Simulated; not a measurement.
Reaction (ligand exchange at a Zn–Br bond): `[ZnH][Br]` + H–F → `[F][ZnH]` + HBr

Isolated molecules relaxed with PBE0-D4/def2-TZVP; ΔE leaves out vibrations. CCSD(T)/CBS is the MP2 limit (def2-TZVPP, def2-QZVPP) plus CCSD(T) − MP2 in def2-TZVPP, frozen cores. This one scheme is used for every species. Functionals use def2-TZVPP. For Br outer-core shells are correlated without core-valence functions, which leaves a few kJ/mol of doubt a bond. Scalar relativity is left out up to krypton.

CCSD(T)/CBS gives +74.9 kJ/mol.

**Question.** Another level gave +71.9 kJ/mol. Which?
A. PBE-QIDH/def2-TZVPP
B. HF/def2-TZVPP
C. PBE-D4/def2-TZVPP
D. CCSD/def2-TZVPP

**Answer.** D. CCSD/def2-TZVPP 71.9, HF/def2-TZVPP 86.3, PBE-D4 64.7, PBE-QIDH 80.1 kJ/mol.

Largest T1 diagnostic among the species: 0.018.

At CCSD(T), def2-SVP lies −10.6 kJ/mol from the extrapolated value and def2-TZVPP −4.2 kJ/mol. From r2SCAN to r2SCAN0 (25 % exact exchange), in def2-TZVPP and without D4, ΔE moves by +11.0 kJ/mol.

Wall-clock times of runs on species here (2 to 3 atoms): CCSD(T)/def2-SVP single point (2 runs), 0.15 to 0.45 s each; PBE0-D4/def2-TZVP relaxation (4 runs), 0.76 to 10 s each. They ran on 2 threads of AMD EPYC 7R13 (where recorded). Some hosts were shared, so the times are rough. The program was a development build.
